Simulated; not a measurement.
Gas-phase electronic energies from the program, PBE0-D4/def2-TZVP geometries. CBS: MP2 limit from def2 TZ/QZ plus the TZ coupled-cluster correction, frozen cores. This one scheme is used for every species. Functionals use def2-TZVPP. B3LYP here is the variant with VWN-RPA as its local correlation; programs differ in this. HSE06 is defined as in plane-wave codes. Scalar relativity is left out up to krypton.

`B[S][ZnH]` + dimethylamine → `C[N](C)[ZnH]` + `BS`  (ligand exchange at a Zn–S bond)

`B[S][ZnH]`:

Cartesian coordinates in Å:
```
B -0.559 0.560 -0.870
S -0.063 -1.143 -0.956
Zn 0.762 -0.944 1.059
H -1.121 1.048 -1.803
H -0.345 1.238 0.102
H 1.325 -0.759 2.469
```

`CNC`:

Cartesian coordinates in Å:
```
C 0.313 -1.033 0.543
N -0.690 -0.165 -0.028
C -0.166 1.131 -0.393
H -0.118 -2.015 0.749
H 0.655 -0.617 1.496
H 1.203 -1.171 -0.094
H -1.106 -0.607 -0.837
H 0.151 1.663 0.509
H -0.945 1.728 -0.871
H 0.704 1.088 -1.072
```

`C[N](C)[ZnH]`:

```xyz
11

C    -0.907   -0.950   -0.110
N    -0.040    0.160    0.175
C     1.095    0.201   -0.705
Zn   -0.344    1.370    1.492
H    -1.766   -0.971    0.567
H    -1.303   -0.911   -1.138
H    -0.387   -1.917   -0.006
H     0.794    0.294   -1.762
H     1.747    1.049   -0.479
H     1.709   -0.711   -0.630
H    -0.598    2.385    2.597
```

`BS`:

```xyz
5

B    -0.324   -0.298   -0.377
S     0.876    0.916    0.071
H    -0.550   -0.400   -1.543
H    -0.867   -0.967    0.445
H     0.865    0.749    1.404
```

```json
{"level": "revPBE", "ΔE (kJ/mol)": "81.7"}
{"level": "PBE0", "ΔE (kJ/mol)": "88.3"}
{"level": "B3LYP", "ΔE (kJ/mol)": "79.5"}
{"level": "HSE06", "ΔE (kJ/mol)": "88.5"}
```

(1) What does CCSD(T)/CBS give? (Best estimate.)

Largest T1 diagnostic among the species: 0.017.

Results:

(1) The program gave: +84.5 kJ/mol. The listed levels differ from it by -2.8, 3.8, -5.0, 4.0 kJ/mol.

From r2SCAN to r2SCAN0 (25 % exact exchange), in def2-TZVPP and without D4, ΔE moves by +7.1 kJ/mol. Leaving LDA and LC-ωPBE aside and taking each functional with its dispersion term where it has one, the values, not all of them listed here, spread over 20.1 kJ/mol, from BLYP-D4 to r2SCAN0-D4. LDA lies −7.3 kJ/mol from PBE without D4. In def2-TZVPP, CCSD(T) changes the Hartree–Fock value by −20.3 kJ/mol (the triples alone add −1.8 kJ/mol) and MP2 by −21.9 kJ/mol.

Wall-clock times of runs on species here (5 to 11 atoms): BLYP-D4/def2-TZVPP single point (4 runs), 0.55 to 2 s each on 2 to 4 threads; PBE0-D4/def2-TZVPP single point (4 runs), 0.55 to 2.6 s each on 2 to 4 threads; LC-wPBE/def2-TZVPP single point (2 runs), 2.2 to 2.3 s each on 2 to 4 threads; CCSD(T)/def2-TZVPP single point (2 runs), 1.5 to 26 s each on 2 threads; PBE0-D4/def2-TZVP relaxation (4 runs), 4.1 to 28 s each on 2 to 4 threads; PBE0-D4/def2-TZVP vibrational analysis (4 runs), 8 s to 2 min each on 2 to 4 threads. They ran on AMD EPYC 7R13 or Arm Neoverse V2 (where recorded). Some hosts were shared, so the times are rough. The program was a development build.
